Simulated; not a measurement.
The numbers below are computed, except where a source is named.
Neutral curium inside a hard spherical wall (all orbitals vanish at R), configuration held at [Rn] 5f7 6d1 7s2 and not refilled when levels cross. Code: a radial shooting solver on a logarithmic mesh with Libxc functionals. Model: scalar-relativistic Kohn-Sham, PBE, spin-unpolarised, spherical densities, finite nucleus; Fermi nuclear charge, rms radius 5.8153 fm. Eigenvalues in eV, with the zero of energy where the potential of the charges vanishes at infinity; a dash marks a level that is unbound or too diffuse for the functional's potential to be trusted. A positive occupied level is held by the wall or, in an anion where self-interaction has pushed it up, behind a barrier. The pressure on the wall is -dE/dV.

R (bohr)	E (hartree)	kinetic (hartree)	e(6p)	e(5f)	e(7s)	e(6d)	e(7p, empty)	e(7d, empty)	pressure (GPa)
free	-31199.2370	37332.735	-25.969	-6.824	-4.516	-2.016	-1.117	-	0
15	-31199.2370	37332.735	-25.966	-6.820	-4.514	-2.013	-1.099	1.172	0.000171
12	-31199.2367	37332.738	-25.936	-6.790	-4.493	-1.986	-1.007	1.974	0.00466
10	-31199.2349	37332.754	-25.818	-6.672	-4.405	-1.881	-0.750	3.205	0.0476
7	-31199.1971	37332.993	-24.743	-5.579	-3.396	-0.865	1.340	8.929	1.89
6	-31199.1284	37333.342	-23.664	-4.459	-2.062	0.268	3.780	14.048	7.17
5	-31198.9275	37334.248	-21.719	-2.365	1.128	2.599	9.240	23.922	31.6
4	-31198.2348	37337.246	-17.661	2.224	10.089	8.199	23.276	45.680	188
3	-31194.9230	37351.138	-5.232	15.850	42.965	26.381	68.356	105.77	1860
1.5	-31093.1084	37695.541	226.93	169.69	570.60	324.89	671.14	776.00	314000

Timing: 10 timed runs behind this needed 0.21 to 0.27 s of wall time each (median 0.25 s), on one thread (processor not recorded).
